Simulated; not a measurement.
## One arrangement of a pair

The pair of Ag⁺ (SMILES [Ag+], atom 1) and CH2F2 (SMILES FCF, atoms 2–6), both closed shells, in one local arrangement (a lower one may exist), relaxed at PBE0-D4/def2-TZVP:

| atom | x (Å) | y (Å) | z (Å) |
| --- | --- | --- | --- |
| Ag1 | -0.0541 | 0.0889 | -2.4877 |
| F2 | -0.2013 | 1.0773 | -0.1953 |
| C3 | 0.0131 | -0.0214 | 0.6001 |
| F4 | 0.1909 | -1.0601 | -0.2806 |
| H5 | 0.9305 | 0.1242 | 1.1679 |
| H6 | -0.8790 | -0.2089 | 1.1956 |

Basis: def2-TZVPPD, with def2-QZVPPD for the basis limit; cores frozen in the correlated methods. Filled d shells of the heavier atoms are correlated. Core potentials replace the inner electrons of the atoms past krypton. B3LYP uses VWN-RPA correlation. Extrapolation: Hartree–Fock as exp(−7.88 √X), correlation as X^−2.97. Interaction energies count from these two fragments, frozen as in the pair, with the counterpoise correction; negative means bound.

(1) What is the interaction energy by CCSD(T) at an estimated basis limit (MP2 extrapolated from triple and quadruple zeta, plus CCSD(T) − MP2 in triple zeta)? (To be estimated.)

No T1 diagnostic of these runs exceeds 0.013.

Answers

(1) The calculation gives: -22.35 kcal/mol. Hartree–Fock alone gives -16.36 kcal/mol at the basis limit. It counts from the two fragments frozen as in the pair.

The same quantity by other methods in triple zeta, and each one's difference from that estimate:
| method | E_int (kcal/mol) | difference |
| --- | --- | --- |
| PBE-D4 | -23.69 | -1.34 |
| revPBE-D4 | -21.53 | 0.82 |
| BLYP-D4 | -23.96 | -1.61 |
| r2SCAN-D4 | -25.42 | -3.07 |
| B97M-V | -24.18 | -1.83 |
| PBE0-D4 | -22.14 | 0.21 |
| B3LYP-D4 | -23.08 | -0.73 |
| HSE06-D4 | -22.04 | 0.31 |
| wB97X-V | -21.98 | 0.37 |
| wB97M-V | -22.10 | 0.25 |
| B2PLYP | -21.18 | 1.17 |
| HF | -16.18 | 6.17 |
| MP2 | -20.55 | 1.80 |
| CCSD | -19.75 | 2.60 |
| CCSD(T) | -20.35 | 2.00 |
Differences are method less estimate.

Energy to bend the free fragments (PBE0-D4 minima) into their shapes in the pair, CCSD(T)/def2-TZVPPD: CH2F2 0.54 kcal/mol. This must be added to the interaction energy to get the binding energy from relaxed fragments.

Basis-set superposition shift (counterpoise-corrected less uncorrected): CCSD(T) 1.94; MP2 1.80; HF 0.07; PBE0-D4 0.08; wB97M-V 0.09 kcal/mol.

For scale, one of the runs: CCSD(T)/def2-TZVPPD, 207 basis functions, launched by `dft run in.yaml --threads 4 --pin off --events-out ev --progress --plain --max-ram 9574MiB`. Hardware: 4 CPU threads of an Arm Neoverse V1, shared host. Wall time 2.7 min; peak host memory 3.5 GiB.
